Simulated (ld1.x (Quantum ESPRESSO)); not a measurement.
**actinium: ultrasoft pseudisation with PW91, scalar-relativistic reference atom.**

ld1.x (Quantum ESPRESSO) 7.5 input, shortened:

```
&input
   title='Ac', zed=89., rel=1, dft='PW91', iswitch=3,
   config='[Rn] 5f0 6d1 7s1 7p0'
 /
 &inputp
   pseudotype=3, tm=.true., lloc=-2, rcloc=1.95,
   nlcc=.true., new_core_ps=.true., rcore=1.80,
   which_augfun='PSQ', rmatch_augfun=1.80
 /
8
6S  1  0   2.00   0.00  2.60  3.05  0.0
7S  2  0   1.00   0.00  2.60  3.05  0.0
6P  2  1   6.00   0.00  2.75  3.10  0.0
7P  3  1   0.00   0.00  2.75  3.10  0.0
6D  3  2   1.00   0.00  2.70  3.60  0.0
6D  3  2   0.00   1.55  2.70  3.60  0.0
5F  4  3   0.00   0.00  1.65  2.10  0.0
5F  4  3   0.00   0.05  1.65  2.10  0.0
 &test
   configts(1)='5f0 6s2 6p6 6d1 7s1 7p0'
 /
```

(1) Is a potential produced?

## Answers

(1) No. ld1.x (Quantum ESPRESSO) 7.5 stopped with "chargeps: negative rho": the spherical valence density built from the smooth waves and the augmentation charge turned negative at some radius.

The run behind this lasted 0.22 s of wall time on one thread (processor not recorded).
